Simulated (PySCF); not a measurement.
Species: C₈H₈BrP.
InChI=1S/C8H8BrP/c9-8-5-10-4-3-7(8)6-1-2-6/h3-6H,1-2H2

Torsions of this conformer, `[Br:1][c:2]1[cH:3][p:4][cH:5][cH:6][c:7]1[CH:8]1[CH2:9][CH2:10]1`: C6–C7–C8–C9 -98°.

The closed-shell ground state was solved at several levels (PySCF, density fitting, gas phase). One conformer (not necessarily the lowest) at the PBE0-D3(BJ)/def2-SVP geometry, without solvent, vibrations or thermal averaging. The calculation is non-relativistic and has no spin–orbit coupling, an omission that weighs most on bromine.

| level | basis functions | total energy (Eh) | HOMO (eV) | LUMO (eV) | gap (eV) | dipole (D) |
| --- | --- | --- | --- | --- | --- | --- |
| CAM-B3LYP/def2-SVPD | 289 | -3224.4555 | -8.12 | -0.64 | 7.48 | 1.99 |
| wB97X-D/pcSseg-1 | 241 | -3224.7527 | -8.73 | -0.09 | 8.64 | 2.05 |

Task: What might PBE0/pcSseg-1 (241 basis functions) give for the same quantities?

Result: Total energy -3224.0093 Eh, HOMO -7.03 eV, LUMO -1.71 eV, gap 5.32 eV, dipole 2.03 D.

Task: Over all these levels, which gives the widest orbital gap and which the narrowest?

Result: wB97X-D/pcSseg-1 (range-separated hybrid) has the widest, 8.64 eV, and PBE0/pcSseg-1 (global hybrid, 25 % exact exchange) the narrowest, 5.32 eV. The two share the basis. From the narrowest to the widest the HOMO moves by -1.70 eV and the LUMO by +1.62 eV.

Task: How far do the dipole and the HOMO energy spread over the levels?

Result: The dipole runs from 1.99 to 2.05 D (mean 2.02 D) and the HOMO from -8.73 to -7.03 eV.

The pairwise dispersion term of wB97X-D wasn't added to the energies; at a given geometry it leaves orbitals and properties as they are.

Wall-clock times with 18 atoms in the input: PBE0/pcSseg-1 NMR shielding, 63 s; wB97X-D/pcSseg-1 NMR shielding, 79 s; TDDFT CAM-B3LYP/def2-SVPD, 13 min. They ran on one thread of Arm Neoverse V1. The times give a sense of scale, and aren't a controlled comparison. The hosts were shared with other jobs.
